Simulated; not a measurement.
Reactions of C2H8AlN (`[CH3][Al]([CH3])[NH2]`).

Gas-phase electronic energies from the program, PBE0-D4/def2-TZVP geometries. CCSD(T)/CBS is the MP2 limit (def2-TZVPP, def2-QZVPP) plus CCSD(T) − MP2 in def2-TZVPP, frozen cores. This one scheme is used for every species. Double bonds are as drawn, so ΔE can hold a change between cis and trans. DFT in def2-TZVPP. For Br outer-core shells are correlated without core-valence functions, which leaves a few kJ/mol of doubt a bond. Scalar relativity is left out up to krypton. Each species was taken in one conformer, which may not be the lowest. Close contacts that the SMILES don't draw, and that count in the energies: S···Al 2.52 Å in `[CH3][Al]([CH3])[CH2]S`.

```json
{"reaction": "`[CH3][Al]([CH3])[NH2]` + H₂O → `[CH3][Al]([CH3])[OH]` + NH₃", "PBE-D4 (eV)": "-0.47", "B2PLYP (eV)": "-0.51", "HF/CBS(def2) (eV)": "-0.52"}
{"reaction": "`[CH3][Al]([CH3])[NH2]` + `O=C/C=C\\O` → `[CH3][Al-]1([CH3])[O]C=CC=[O+]1` + NH₃", "PBE-D4 (eV)": "-1.52", "B2PLYP (eV)": "-1.63", "HF/CBS(def2) (eV)": "-1.91"}
{"reaction": "`[CH3][Al]([CH3])[NH2]` + `CCSB(O)O` → `[CH3][Al]([CH3])[S]B(O)O` + `CCN`", "PBE-D4 (eV)": "0.05", "B2PLYP (eV)": "0.15", "HF/CBS(def2) (eV)": "0.12"}
{"reaction": "`[CH3][Al]([CH3])[NH2]` + H–F → `[CH3][Al]([CH3])[F]` + NH₃", "PBE-D4 (eV)": "-1.01", "B2PLYP (eV)": "-1.08", "HF/CBS(def2) (eV)": "-1.16"}
{"reaction": "`[CH3][Al]([CH3])[NH2]` + `O[SiH](O)Br` → `[CH3][Al]([NH2])[Br]` + `C[SiH](O)O`", "PBE-D4 (eV)": "-0.70", "B2PLYP (eV)": "-0.78", "HF/CBS(def2) (eV)": "-0.87"}
{"reaction": "`[CH3][Al]([CH3])[NH2]` + `BCCCl` → `[BH2][Al]([CH3])[NH2]` + `CCCCl`", "PBE-D4 (eV)": "0.79", "B2PLYP (eV)": "0.83", "HF/CBS(def2) (eV)": "0.74"}
{"reaction": "`[CH3][Al]([CH3])[NH2]` + `[SiH3][SiH3]` → `[CH3][Al]([NH2])[SiH2][SiH3]` + CH₄", "PBE-D4 (eV)": "-0.37", "B2PLYP (eV)": "-0.21", "HF/CBS(def2) (eV)": "-0.13"}
{"reaction": "`[CH3][Al]([CH3])[NH2]` + `N/C=C/CS` → `[CH3][Al]([CH3])[CH2]S` + `N/C=C\\N`", "PBE-D4 (eV)": "0.96", "B2PLYP (eV)": "1.16", "HF/CBS(def2) (eV)": "1.33"}
```

(1) Give the CCSD(T)/CBS values in the same order. (Best estimate.)

Largest T1 diagnostic: 0.018, for `O=C/C=C\O`.

Answers

(1) Computed: -0.46, -1.68, 0.13, -1.02, -0.77, 0.79, -0.25, 1.11 eV.

Wall times of runs on species here (2 to 17 atoms): PBE-D4/def2-TZVPP single point (23 runs), 0.2 to 12 s each on 2 to 4 threads, plus one NVIDIA H100 GPU for 4 of the runs; CCSD(T)/def2-QZVPP single point (4 runs), 0.75 to 10 s each on 2 threads; PBE0-D4/def2-TZVP relaxation (23 runs), 0.76 s to 1.9 min each on 2 to 4 threads, plus one NVIDIA H100 GPU for 4 of the runs; PBE0-D4/def2-TZVP vibrational analysis (18 runs), 0.8 s to 4.7 min each on 2 to 4 threads. They ran on various AMD EPYC, Arm Neoverse and Intel Xeon processors (where recorded). Some hosts and some GPUs were shared, so the times are rough. The program was a development build.
